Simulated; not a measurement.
The gradient vanishes at this geometry of SiCF2 (point group Cs).

```xyz
4

Si     0.0000    -0.6850    -0.8817
C      0.0000    -0.2722     0.9744
F      1.1632     0.4793    -0.0463
F     -1.1632     0.4793    -0.0463
```
Charge 0, spin multiplicity 1.

**Question.** Minimum or saddle, according to PBE/def2-TZVP, restricted?

**Answer.** First-order saddle, 203i cm⁻¹. Modes (cm⁻¹): 203i, 306, 417, 540, 584, 799. The lowest imaginary mode moves mainly C2, F3, F4. Stepping along it and relaxing lowers the energy by 35.2 kcal/mol: the atoms rearrange to a network that is a trans-bent chain F–Si–C–F, and the point group is then Cs (minimum).
